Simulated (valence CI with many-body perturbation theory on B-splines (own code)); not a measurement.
**Md²⁹⁺: E2, M1 decay**

Method: valence CI with perturbative core correlation (CI+MBPT): four valence electrons over a frozen Dirac-Fock core [Xe] 4f14, a basis of 7 s, 7 p, 8 d, 6 f, 4 g, 1 h functions for each j, with the one-electron correlation potential Σ1, the two-electron term Σ2, the three-electron term Σ3, Breit, model QED; selected CI, second order for the rest, scaled by the run's own slope (own B-spline code, finite nucleus).

No measured spectrum was set against this ion. As an estimate, large intervals hold to a few tenths of a per cent, small ones and those within an open d or f shell to about a per cent. The list stops below the first excitations out of the core.

Lines 51 to 100 of 112 in falling wavelength, among levels below 816180 cm⁻¹, chosen from the decays that carry over 1 % of a level's rate. Wavelengths and rates use the calculated energies. Electric multipoles are in the length gauge, E1 and E2 with the static RPA response of the core. S is in atomic units (e²a₀⁴ for E2 and M2, e²a₀⁶ for E3), for M1 in squared Bohr magnetons. Weak lines are less certain than strong ones. Lines between different terms over intervals too small for the method are left out, as are lines whose strength nearly cancels. The highest levels of a list are the least certain.

Levels are named by their leading jj configuration (3d3/2^4 stands for four electrons in 3d with j = 3/2), which in mixed levels can hold well under half, so a name can repeat and another be missing. Letters in brackets count levels of one name in rising energy.

| λ vac (Å) | Upper | Lower | Type | A (s⁻¹) | S (a.u.) |
| --- | --- | --- | --- | --- | --- |
| 611.1 | (5d3/2^2 5d5/2^2) J=6 | (5d3/2^3 5d5/2) J=4 | E2 | 3.90e+01 | 3.86e-02 |
| 610.1 | (5d3/2 5d5/2^3) J=4 [b] | (5d3/2^2 5d5/2^2) J=4 [c] | M1 | 2.59e+04 | 1.96e+00 |
| 608.1 | (5d3/2^2 5d5/2^2) J=2 [b] | (5d3/2^3 5d5/2) J=3 | M1 | 4.07e+02 | 1.69e-02 |
| 601.2 | (5d3/2^2 5d5/2^2) J=3 [b] | (5d3/2^3 5d5/2) J=2 | M1 | 1.44e+03 | 8.12e-02 |
| 598.8 | (5d5/2^4) J=2 | (5d3/2 5d5/2^3) J=3 [b] | M1 | 1.61e+04 | 6.39e-01 |
| 597.1 | (5d3/2 5d5/2^3) J=3 [b] | (5d3/2^2 5d5/2^2) J=2 [b] | M1 | 1.81e+04 | 1.00e+00 |
| 596.3 | (5d3/2 5d5/2^3) J=2 [a] | (5d3/2^2 5d5/2^2) J=3 [b] | M1 | 4.10e+04 | 1.61e+00 |
| 596.0 | (5d3/2 5d5/2^3) J=5 | (5d3/2^2 5d5/2^2) J=5 | M1 | 2.36e+04 | 2.04e+00 |
| 595.3 | (5d5/2^4) J=4 | (5d3/2 5d5/2^3) J=5 | M1 | 2.71e+04 | 1.91e+00 |
| 591.6 | (5d3/2 5d5/2^3) J=1 [b] | (5d3/2^2 5d5/2^2) J=2 [c] | M1 | 3.68e+04 | 8.46e-01 |
| 590.4 | (5d3/2 5d5/2^3) J=3 [b] | (5d3/2^2 5d5/2^2) J=4 [b] | M1 | 1.36e+04 | 7.27e-01 |
| 586.9 | (5d3/2 5d5/2^3) J=3 [c] | (5d3/2^2 5d5/2^2) J=2 [c] | M1 | 2.69e+04 | 1.41e+00 |
| 586.6 | (5d3/2^2 5d5/2^2) J=3 [b] | (5d3/2^3 5d5/2) J=4 | M1 | 3.67e+04 | 1.92e+00 |
| 586.3 | (5d3/2 5d5/2^3) J=6 | (5d3/2^2 5d5/2^2) J=5 | M1 | 3.99e+04 | 3.88e+00 |
| 583.6 | (5d3/2^2 5d5/2^2) J=2 [b] | (5d3/2^3 5d5/2) J=2 | M1 | 1.88e+04 | 6.92e-01 |
| 582.1 | (5d5/2^4) J=2 | (5d3/2 5d5/2^3) J=2 [a] | M1 | 5.90e+04 | 2.16e+00 |
| 579.7 | (5d3/2 5d5/2^3) J=3 [b] | (5d3/2^2 5d5/2^2) J=3 [b] | M1 | 3.99e+04 | 2.02e+00 |
| 578.4 | (5d3/2 5d5/2^3) J=3 [a] | (5d3/2^2 5d5/2^2) J=2 [a] | M1 | 9.99e+04 | 5.02e+00 |
| 576.0 | (5d3/2^2 5d5/2^2) J=4 [b] | (5d3/2^3 5d5/2) J=4 | M1 | 3.93e+02 | 2.51e-02 |
| 571.3 | (5d3/2 5d5/2^3) J=2 [a] | (5d3/2^2 5d5/2^2) J=1 | M1 | 1.61e+04 | 5.56e-01 |
| 570.3 | (5d3/2^3 5d5/2) J=2 | (5d3/2^4) J=0 | E2 | 2.07e+02 | 5.57e-02 |
| 557.6 | (5d3/2 5d5/2^3) J=2 [b] | (5d3/2^2 5d5/2^2) J=2 [c] | M1 | 4.17e+04 | 1.34e+00 |
| 554.0 | (5d3/2 5d5/2^3) J=5 | (5d3/2^2 5d5/2^2) J=4 [a] | M1 | 1.44e+04 | 9.99e-01 |
| 546.0 | (5d5/2^4) J=4 | (5d3/2 5d5/2^3) J=3 [a] | M1 | 7.00e+04 | 3.80e+00 |
| 545.5 | (5d3/2 5d5/2^3) J=1 [a] | (5d3/2^2 5d5/2^2) J=2 [a] | M1 | 8.77e+04 | 1.58e+00 |
| 544.5 | (5d3/2 5d5/2^3) J=1 [a] | (5d3/2^2 5d5/2^2) J=0 [a] | M1 | 7.89e+04 | 1.42e+00 |
| 540.7 | (5d5/2^4) J=4 | (5d3/2 5d5/2^3) J=4 [a] | M1 | 1.11e+05 | 5.86e+00 |
| 525.6 | (5d5/2^4) J=0 | (5d3/2 5d5/2^3) J=1 [b] | M1 | 1.92e+05 | 1.03e+00 |
| 523.3 | (5d3/2^2 5d5/2^2) J=2 [c] | (5d3/2^3 5d5/2) J=3 | M1 | 6.62e+04 | 1.76e+00 |
| 521.7 | (5d5/2^4) J=2 | (5d3/2 5d5/2^3) J=1 [a] | M1 | 8.05e+04 | 2.12e+00 |
| 516.6 | (5d3/2 5d5/2^3) J=2 [a] | (5d3/2^2 5d5/2^2) J=3 [a] | M1 | 3.64e+04 | 9.31e-01 |
| 513.3 | (5d3/2 5d5/2^3) J=0 | (5d3/2^2 5d5/2^2) J=1 | M1 | 8.00e+04 | 4.01e-01 |
| 511.0 | (5d3/2 5d5/2^3) J=1 [b] | (5d3/2^2 5d5/2^2) J=2 [b] | M1 | 2.73e+03 | 4.05e-02 |
| 505.1 | (5d3/2^2 5d5/2^2) J=2 [c] | (5d3/2^3 5d5/2) J=2 | M1 | 2.28e+04 | 5.44e-01 |
| 504.1 | (5d3/2 5d5/2^3) J=3 [b] | (5d3/2^2 5d5/2^2) J=3 [a] | M1 | 1.11e+04 | 3.70e-01 |
| 502.7 | (5d3/2 5d5/2^3) J=3 [c] | (5d3/2^2 5d5/2^2) J=4 [b] | M1 | 4.33e+03 | 1.43e-01 |
| 498.9 | (5d3/2 5d5/2^3) J=3 [b] | (5d3/2^2 5d5/2^2) J=4 [a] | M1 | 1.25e+04 | 4.04e-01 |
| 498.1 | (5d3/2^2 5d5/2^2) J=4 [c] | (5d3/2^3 5d5/2) J=3 | M1 | 2.36e+04 | 9.72e-01 |
| 494.8 | (5d5/2^4) J=2 | (5d3/2 5d5/2^3) J=3 [a] | M1 | 5.84e+04 | 1.31e+00 |
| 491.0 | (5d3/2^2 5d5/2^2) J=2 [b] | (5d3/2^3 5d5/2) J=1 | M1 | 2.96e+03 | 6.51e-02 |
| 487.3 | (5d3/2 5d5/2^3) J=4 [b] | (5d3/2^2 5d5/2^2) J=3 [b] | M1 | 2.74e+04 | 1.06e+00 |
| 485.5 | (5d3/2 5d5/2^3) J=2 [b] | (5d3/2^2 5d5/2^2) J=2 [b] | M1 | 2.63e+03 | 5.57e-02 |
| 480.8 | (5d3/2 5d5/2^3) J=3 [b] | (5d3/2^2 5d5/2^2) J=2 [a] | M1 | 2.45e+03 | 7.05e-02 |
| 480.7 | (5d3/2 5d5/2^3) J=1 [b] | (5d3/2^2 5d5/2^2) J=1 | M1 | 1.92e+04 | 2.38e-01 |
| 474.0 | (5d3/2 5d5/2^3) J=2 [b] | (5d3/2^2 5d5/2^2) J=3 [b] | M1 | 8.01e+03 | 1.58e-01 |
| 458.1 | (5d3/2 5d5/2^3) J=2 [b] | (5d3/2^2 5d5/2^2) J=1 | M1 | 1.79e+04 | 3.19e-01 |
| 453.6 | (5d3/2 5d5/2^3) J=4 [b] | (5d3/2^2 5d5/2^2) J=5 | M1 | 3.36e+04 | 1.05e+00 |
| 442.0 | (5d3/2^2 5d5/2^2) J=2 [d] | (5d3/2^3 5d5/2) J=3 | M1 | 1.24e+03 | 1.98e-02 |
| 442.0 | (5d3/2^2 5d5/2^2) J=2 [d] | (5d3/2^3 5d5/2) J=3 | E2 | 5.36e+02 | 4.04e-02 |
| 438.7 | (5d3/2 5d5/2^3) J=3 [c] | (5d3/2^2 5d5/2^2) J=3 [a] | M1 | 6.58e+03 | 1.44e-01 |

Timing: the run behind this took 1.9 min of wall time on one thread of Intel Xeon at 2.3 GHz. The host was shared with other jobs, which can slow a run.
